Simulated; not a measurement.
A set of 12 reactions (redistribution), with CCSD(T)/CBS values in kJ/mol:

```csv
reaction,ΔE
`[AlH2][B]1CC1` + `FB([SiH3])Br` → `BrB1CC1` + `F[B]([AlH2])[SiH3]`,57.6
`O=C[O][SnH3]` + `C[CH2][AlH2]` → `[SnH4]` + `C[CH]([AlH2])OC=O`,126.4
`FC[SiH2][ZnH]` + `[F][SnH3]` → `FC[SiH2][SnH3]` + `[F][ZnH]`,-44.8
`C#C[SiH2]B(C)F` + `C[SiH2][SiH2]O` → `C#C[SiH2][SiH2]C` + `CB(F)[SiH2]O`,-1.3
`P[SiH2][SeH]` + `C[CH2][In]([F])[F]` → `CC[SiH2]P` + `[F][In]([F])[SeH]`,-42.5
`N[SiH]([SiH3])BF` + `C/N=[CH]\[GeH3]` → `[SiH3]/N=[CH]\[GeH3]` + `C[SiH](N)BF`,-85.0
`[CH3][AlH][CH2]S` + `B[SiH2][SiH3]` → `[CH3][AlH][SiH3]` + `B[SiH2]CS`,34.8
`O=C([SiH3])O[SiH2]F` + `CC[SiH2]F` → `F[SiH2]C[SiH3]` + `CC(=O)O[SiH2]F`,-60.5
`[F][SnH2][O]C(F)(F)F` + `O=CB(F)F` → `[F][SnH]([F])[O]C(F)(F)F` + `O=CBF`,105.2
`[F][Al]([Br])[Br]` + `[Br][InH][Br]` → `[F][AlH][Br]` + `[Br][In]([Br])[Br]`,28.6
`[SiH3]OB(S)S` + `[CH3][AlH][OH]` → `SBS` + `[OH][AlH][CH2]O[SiH3]`,223.4
GeH₄ + `CCBS[SiH3]` → `CC[BH][GeH3]` + `[SiH3]S`,98.6
```

Calculated with an electronic-structure code (gas phase, PBE0-D4/def2-TZVP geometries, no zero-point term in ΔE). CCSD(T)/CBS adds triple-zeta CCSD(T) − MP2 to the extrapolated MP2 energy (def2 sets, frozen cores). This one scheme is used for every species. Double bonds are as drawn, so ΔE can hold a change between cis and trans. Functionals use def2-TZVPP. B3LYP here is the variant with VWN-RPA as its local correlation; programs differ in this. def2 core potentials past Kr. For Br, Ge, In, Se, Sn outer-core shells are correlated without core-valence functions, which leaves a few kJ/mol of doubt a bond. Scalar relativity is left out up to krypton. Each species was taken in one conformer, which may not be the lowest. Close contacts that the SMILES don't draw, and that count in the energies: O···Al 2.06 Å in `C[CH]([AlH2])OC=O`; S···Al 2.50 Å in `[CH3][AlH][CH2]S`.

(1) Give the mean, mean absolute and largest difference (level minus CCSD(T)/CBS, kJ/mol) for: r2SCAN-D4, ωB97X-V, ωB97M-V, B2PLYP, r2SCAN, PBE0, B3LYP, HF/def2-TZVPP, MP2/def2-TZVPP, CCSD/def2-TZVPP, CCSD(T)/def2-TZVPP, SCS-MP2/def2-QZVPP, HF/CBS(def2), MP2/CBS(def2). (Best estimate.)

The largest T1 diagnostic in the set is 0.018, for `[F][ZnH]` (customary mark 0.02).

CCSD(T)/CBS is a level of theory with its own doubt, and the functionals carry their triple-zeta basis error, so these figures describe this set and don't rank the functionals.

Answers

(1) The program gave:
| level | mean | mean absolute | largest |
| --- | --- | --- | --- |
| r2SCAN-D4 | 2.5 | 6.0 | 12.9 |
| ωB97X-V | -0.5 | 3.6 | -9.9 |
| ωB97M-V | 0.3 | 4.4 | -9.6 |
| B2PLYP | 0.8 | 2.8 | 6.5 |
| r2SCAN | 2.7 | 5.8 | 12.5 |
| PBE0 | 1.9 | 5.5 | 15.8 |
| B3LYP | 1.0 | 4.0 | 12.1 |
| HF/def2-TZVPP | -2.2 | 8.6 | -21.1 |
| MP2/def2-TZVPP | 1.3 | 4.4 | 9.0 |
| CCSD/def2-TZVPP | -0.5 | 3.2 | 11.5 |
| CCSD(T)/def2-TZVPP | 0.2 | 2.7 | -10.4 |
| SCS-MP2/def2-QZVPP | -0.1 | 2.4 | -9.6 |
| HF/CBS(def2) | -2.7 | 8.2 | -21.9 |
| MP2/CBS(def2) | 1.1 | 4.5 | -10.3 |

Wall times of runs on species here (3 to 14 atoms): PBE0-D4/def2-TZVPP single point (48 runs), 0.6 to 7.5 s each on 2 to 4 threads, plus one NVIDIA H100 GPU for one of the runs; B97M-V/def2-TZVPP single point (33 runs), 1.6 to 18 s each on 2 to 4 threads; wB97M-V/def2-TZVPP single point (48 runs), 2.2 to 22 s each on 2 to 4 threads, plus one NVIDIA H100 GPU for one of the runs; MP2/def2-QZVPP single point (42 runs), 2.8 to 43 s each on 2 to 4 threads, plus one NVIDIA H100 GPU for 3 of the runs; PBE0-D4/def2-TZVP relaxation (48 runs), 2.5 s to 2.4 min each on 2 to 4 threads, plus one NVIDIA H100 GPU for 4 of the runs; PBE0-D4/def2-TZVP vibrational analysis (33 runs), 9.5 s to 4.9 min each on 2 to 4 threads, plus one NVIDIA H100 GPU for one of the runs. They ran on various AMD EPYC, Arm Neoverse and Intel Xeon processors (where recorded). Some hosts and some GPUs were shared, and the program was a development build.
